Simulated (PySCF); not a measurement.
## Gas-phase basicity (−ΔG): calculation against experiment

Level of theory: ωB97X-D3(BJ)/def2-TZVP single points in PySCF, grid level 2; every species was optimised with PBE0-D3(BJ)/def2-SVP. Zero-point and thermal terms (298.15 K, 1 bar) come from unscaled PBE0-D3(BJ)/def2-SVP harmonic frequencies, with soft modes damped to free rotors in the entropy.

| molecule | computed / kJ/mol | measured / kJ/mol | difference |
| --- | --- | --- | --- |
| propyne, `C#CC` (C3H4) | 737 | 723 | 14 |
| `Cc1ccccc1F` (C7H7F) | 764 | 744 | 20 |
| `COC=O` (C2H4O2) | 761 | 751 | 10 |
| tetrahydrothiophene, `C1CCSC1` (C4H8S) | 835 | 819 | 16 |
| pyrazole, `c1cn[nH]c1` (C3H4N2) | 875 | 860 | 14 |
| 2-methoxypropene, `C=C(C)OC` (C4H8O) | 887 | 866 | 21 |
| dimethylamine, `CNC` (C2H7N) | 904 | 896 | 8 |

Measured values: NIST Chemistry WebBook, evaluated or the median of agreeing entries. Evaluated proton affinities, basicities and acidities carry uncertainties of about 8 kJ/mol, some more. Mean signed difference 14.7 kJ/mol, mean absolute 14.7 kJ/mol, over these rows.

What do calculation and experiment give for ethyl vinyl ether, `C=COCC` (C4H8O)?

Computed 852 kJ/mol, measured 840 kJ/mol.

Differences come from unrounded values, so a last digit can differ from that of the printed terms.

Timing: 8 timed runs behind this (inputs of 7 to 15 atoms) took 98 s to 74 min of wall time each (median 9.3 min), on one thread of various AMD EPYC, Arm Neoverse and Intel Xeon processors. The hosts were shared with other jobs, which can slow a run.
